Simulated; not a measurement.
All-electron atom: Cn I in [Rn] 5f14 6d10 7p2 (a chosen configuration; the ground configuration is not known).

Method: scalar-relativistic Kohn-Sham, r2SCAN, spin-polarised, spherical densities, finite nucleus; open shells are filled with parallel spins first (spin-orbit coupling, left out, can overturn this in heavy ions); meta-GGA in the generalised Kohn-Sham scheme; Fermi nuclear charge, rms radius 6.07 fm (estimated from 0.836 A^(1/3) + 0.57 fm); computed with a radial shooting solver on a logarithmic mesh with Libxc functionals.

Energy parts (hartree):
| part | energy |
|---|---|
| total | -46914.5017 |
| kinetic | 62085.3224 |
| electron-nucleus | -125019.7481 |
| Hartree | 16701.7617 |
| exchange-correlation | -681.8376 |

Orbitals (lengths in bohr, moments of r in powers of bohr; r(max) is where P^2 peaks):
\begin{tabular}{lrrrr}
orbital & occ. & eigenvalue (hartree) & r(max) & <r^4> \\ \hline
1s up & 1 & -7068.462 & 0.005268 & 6.225e-08 \\
1s down & 1 & -7068.461 & 0.005268 & 6.225e-08 \\
2s down & 1 & -1440.544 & 0.03428 & 7.571e-06 \\
2s up & 1 & -1440.544 & 0.03428 & 7.571e-06 \\
2p up & 3 & -1082.297 & 0.03184 & 9.221e-06 \\
2p down & 3 & -1082.297 & 0.03184 & 9.221e-06 \\
3s up & 1 & -386.6984 & 0.09929 & 0.0002696 \\
3s down & 1 & -386.6983 & 0.09929 & 0.0002696 \\
3p up & 3 & -290.9332 & 0.1079 & 0.0004016 \\
3p down & 3 & -290.9330 & 0.1079 & 0.0004016 \\
3d up & 5 & -232.6095 & 0.08954 & 0.0003253 \\
3d down & 5 & -232.6095 & 0.08954 & 0.0003253 \\
4s up & 1 & -110.7030 & 0.2203 & 0.005029 \\
4s down & 1 & -110.7027 & 0.2203 & 0.005029 \\
4p up & 3 & -79.66836 & 0.2465 & 0.008178 \\
4p down & 3 & -79.66807 & 0.2465 & 0.008178 \\
4d up & 5 & -57.38526 & 0.2494 & 0.009992 \\
4d down & 5 & -57.38497 & 0.2494 & 0.009992 \\
4f up & 7 & -36.72563 & 0.2105 & 0.009118 \\
4f down & 7 & -36.72538 & 0.2105 & 0.009118 \\
5s up & 1 & -28.70231 & 0.4402 & 0.07384 \\
5s down & 1 & -28.70168 & 0.4402 & 0.07384 \\
5p up & 3 & -18.46099 & 0.5037 & 0.1343 \\
5p down & 3 & -18.46053 & 0.5037 & 0.1343 \\
5d up & 5 & -10.34058 & 0.5535 & 0.2306 \\
5d down & 5 & -10.33992 & 0.5535 & 0.2305 \\
6s up & 1 & -5.23542 & 0.8741 & 1.313 \\
6s down & 1 & -5.23369 & 0.8742 & 1.315 \\
5f up & 7 & -2.88879 & 0.6117 & 0.5764 \\
5f down & 7 & -2.88781 & 0.6117 & 0.5763 \\
6p down & 3 & -2.48572 & 1.062 & 3.397 \\
6p up & 3 & -2.48505 & 1.062 & 3.409 \\
6d up & 5 & -0.47762 & 1.382 & 20.57 \\
6d down & 5 & -0.46916 & 1.378 & 17.78 \\
7p up & 2 & -0.12727 & 3.150 & 481.8 \\
\end{tabular}

The highest occupied level is 7p up at -3.463 eV. Summed over all electrons, <r^2> = 95.41 bohr^2, which gives a Langevin (diamagnetic) susceptibility term of -75.6 x 10^-6 cm^3/mol. The density falls to 0.001 e/bohr^3 at r = 5.02 bohr. Spin moment in Bohr magnetons: 2. The electron density at the nucleus is 4.052e+07 e/bohr^3 (large components only).

The calculation behind this took 0.3 s on one thread (processor not recorded).
